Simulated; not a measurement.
# Ligand exchange: C2H3ClGe + C2H10Si2 → C2H4Ge + C2H9ClSi2

Species: C2H3ClGe `C#[C][GeH2][Cl]`, singlet; C2H10Si2 `[SiH3]CC[SiH3]`, singlet; C2H4Ge `C#[C][GeH3]`, singlet; C2H9ClSi2 `[SiH3]CC[SiH2]Cl`, singlet. The partners trade Cl for H: Ge–Cl and Si–H bonds give way to Ge–H and Si–Cl.

Shapes, held fixed at every level: PBE0-D4/def2-TZVP. Flexible molecules stand in one conformer, not always the lowest. Programs: an electronic-structure code. Electronic energies: no zero-point or thermal term.

| level | kind | ΔE (kJ/mol) | less CCSD(T)/def2-TZVPP |
| --- | --- | --- | --- |
| HF/def2-TZVPP | Hartree–Fock | -17.0 | +8.9 |
| PBE-D4/def2-TZVPP | GGA | -28.6 | -2.7 |
| r2SCAN-D4/def2-TZVPP | meta-GGA | -29.3 | -3.4 |
| B3LYP-D4/def2-TZVPP | global hybrid | -27.5 | -1.6 |
| PBE0-D4/def2-TZVPP | global hybrid | -29.2 | -3.3 |
| B2PLYP/def2-TZVPP | double hybrid | -23.9 | +2.0 |
| CCSD(T)/def2-TZVPP | coupled cluster or CI | -25.9 | 0.0 |

The highest level, CCSD(T)/def2-TZVPP, gives ΔE = -25.9 kJ/mol; the levels span -29.3 to -17.0. The column of differences is taken from that level and isn't an error. No measured value is set beside it here. Relativity is left out for Ge. Outer-core shells of Ge are correlated, in sets that cover them unevenly.

Run times: 26 timed runs behind this (inputs of 7 to 14 atoms) needed 1.1 s to 2 min of wall time each (median 2.9 s), on 2 to 4 threads of AMD EPYC 7B13 or AMD EPYC 7R13 (where recorded), plus one NVIDIA H100 GPU for 6 of the runs. Some hosts and some GPUs were shared, so the times are rough. The program was a development build.
